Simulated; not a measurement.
All-electron atom: the rutherfordium ion Rf3+ in [Rn] 5f12 6d2 7p1 (not the ground configuration). Method: scalar-relativistic Kohn-Sham, PBE, spin-polarised, spherical densities, point nucleus; open shells are filled with parallel spins first (spin-orbit coupling, left out, can overturn this in heavy ions); computed with a radial shooting solver on a logarithmic mesh with Libxc functionals.

Unscreened Slater integrals over Kohn-Sham orbitals (eV). They are taken over the spin-up orbitals.

\begin{tabular}{lr}
integral & value \\ \hline
F0(7p,7p) & 7.5267 \\
F2(7p,7p) & 4.1892 \\
F0(7p,6d) & 8.8307 \\
F2(7p,6d) & 3.5664 \\
G1(7p,6d) & 1.8181 \\
G3(7p,6d) & 1.4859 \\
F0(7p,5f) & 9.7019 \\
F2(7p,5f) & 1.7486 \\
G2(7p,5f) & 0.45424 \\
G4(7p,5f) & 0.41279 \\
F0(7p,6p) & 9.3050 \\
F2(7p,6p) & 2.6394 \\
G0(7p,6p) & 0.47245 \\
G2(7p,6p) & 0.67363 \\
F0(6d,6d) & 12.544 \\
F2(6d,6d) & 6.7753 \\
F4(6d,6d) & 4.5607 \\
F0(6d,5f) & 15.489 \\
F2(6d,5f) & 4.8392 \\
F4(6d,5f) & 2.4766 \\
G1(6d,5f) & 2.0308 \\
G3(6d,5f) & 1.7045 \\
G5(6d,5f) & 1.3398 \\
F0(6d,6p) & 14.340 \\
F2(6d,6p) & 7.0583 \\
G1(6d,6p) & 7.8591 \\
G3(6d,6p) & 4.9634 \\
F0(5f,5f) & 27.542 \\
F2(5f,5f) & 13.894 \\
F4(5f,5f) & 9.1762 \\
F6(5f,5f) & 6.7805 \\
F0(5f,6p) & 20.453 \\
F2(5f,6p) & 8.5875 \\
G2(5f,6p) & 4.7877 \\
G4(5f,6p) & 3.6807 \\
F0(6p,6p) & 17.669 \\
F2(6p,6p) & 9.7102 \\
\end{tabular}

Derived for the open shells (J is the average intra-shell exchange parameter used in DFT+U). 5f: F4/F2 = 0.660, F6/F2 = 0.488, J = (286 F2 + 195 F4 + 250 F6)/6435 = 1.159 eV. 6d: Racah B = F2/49 - 5 F4/441 = 0.08656 eV, C = 35 F4/441 = 0.3620 eV, C/B = 4.18, F4/F2 = 0.673, J = (F2 + F4)/14 = 0.8097 eV. 7p: J = F2/5 = 0.8378 eV.

Time and hardware: the run behind this needed 0.39 s of wall time on one thread of Arm Neoverse V2. The host was shared, so the time is rough.
